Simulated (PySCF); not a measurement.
The PySCF input:
```python
from pyscf import gto, scf

mol = gto.M(
    atom='''
O     1.14874976    0.11439315   -0.40506239
B     0.00000000    0.00000000   -0.00000000
O    -1.14874976   -0.11439315    0.40506239
H     2.04754253    0.12724680   -0.72918209
H    -2.04754253   -0.12724680    0.72918209
''',
    basis='3-21g',
    charge=1,
    verbose=4,
)

mf = scf.RHF(mol)
mf.kernel()
```

**Question.** What does this run give for the HOMO-LUMO gap, HOMO energy, nuclear repulsion energy, number of basis functions?

**Answer.** 
```
Property                       Result
-------------------------  ----------
HOMO-LUMO gap                20.76 eV
HOMO energy                 -21.89 eV
nuclear repulsion energy   62.3469 Eh
number of basis functions          31
```
